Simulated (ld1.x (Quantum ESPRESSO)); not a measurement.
# Scattering properties, PAW potential for Cs (Z = 55)

```json
{"Element": "Cs", "Generator": "ld1.x (Quantum ESPRESSO) 7.5", "Type": "PAW", "Functional": "PW91", "Relativity": "scalar-relativistic", "Frozen core": "[Kr] 4d10", "Valence charge": "9", "Reference configuration": "5s2 5p6 5d0 6s0.75 6p0 (charge +0.25)", "Partial waves": "5s (bound): rcut 2.30, rcutus 3.10 bohr; 6s (bound): rcut 2.30, rcutus 3.10 bohr; 5p (bound): rcut 3.85, rcutus 4.35 bohr; 6p (bound, empty): rcut 3.85, rcutus 4.35 bohr; 5d (bound, empty): rcut 3.25, rcutus 4.25 bohr; 5d channel at 0.63 Ry: rcut 3.25, rcutus 4.25 bohr", "Local potential": "all-electron potential smoothed inside 3.05 bohr (lloc = -1)", "Core correction": "Bessel-smoothed model core inside 2.65 bohr", "Augmentation charge": "PSQ, inside the norm-conserving radii"}
```

The phase is arctan(r·u′/u) with u = r·R(r), unwrapped; energies in Ry, scanned from -4 to 5 Ry. A pole is an energy at which the radial function vanishes at the test radius. The pseudo phase is shifted by a multiple of π to meet the all-electron one at the reference energy, and phase errors are pseudo minus all-electron; the curves can meet again beyond the range given. Levels narrower than the energy grid can be missing from the lists of poles. n/a: not evaluated, since a narrow level or a reset projector energy made the automatic matching unsafe.

| channel | radius (bohr) | reference energy (Ry) | poles, all-electron | poles, pseudo | unbroken range about the reference energy with phases within 0.05 rad | phase error 1 Ry above the reference energy (rad) |
| --- | --- | --- | --- | --- | --- | --- |
| s | 4.71 | -0.22 | 0.50, 3.35 | 0.50, 3.50 | n/a | n/a |
| p | 4.71 | -0.10 | -1.06, 1.05, 4.06 | -1.06, -0.43, 0.65 | -0.3 to 0.0 | -0.130 |
| d | 4.71 | -0.09 | 0.18, 2.14 | 0.16, 1.71 | -0.1 to 0.8 | -0.152 |

The ghost test of this file was not conclusive. Its overlap operator is not positive definite in a basis up to 400 Ry (lowest eigenvalue p -1.73, d -2.76), so the file is unfit for use: the generalised eigenproblem breaks down once the basis is large enough, and its test numbers describe a broken file.

Phases in the d channel:

```csv
E (Ry),all-electron,pseudo
-4.00,1.463,1.464
-3.76,1.460,1.461
-3.52,1.456,1.457
-3.28,1.452,1.453
-3.04,1.447,1.448
-2.80,1.442,1.443
-2.56,1.436,1.437
-2.32,1.428,1.431
-2.08,1.420,1.423
-1.84,1.410,1.413
-1.60,1.397,1.402
-1.36,1.381,1.387
-1.12,1.359,1.367
-0.88,1.327,1.338
-0.64,1.273,1.290
-0.40,1.147,1.181
-0.16,0.406,0.603
0.08,-1.431,-1.458
0.32,-1.683,-1.694
0.56,-1.846,-1.847
0.80,-2.172,-2.196
1.04,-3.514,-3.863
1.28,-4.346,-4.496
1.52,-4.545,-4.648
1.76,-4.633,-4.725
2.00,-4.687,-4.782
2.24,-4.729,-4.836
2.48,-4.768,-4.902
2.72,-4.811,-5.003
2.96,-4.871,-5.201
3.20,-4.983,-5.766
3.44,-5.333,-6.889
3.68,-6.911,-7.385
3.92,-7.533,-7.561
4.16,-7.681,-7.648
4.40,-7.747,-7.699
4.64,-7.787,-7.734
4.88,-7.814,-7.759
```

The calculation behind this took 6.6 s on one thread (processor not recorded).
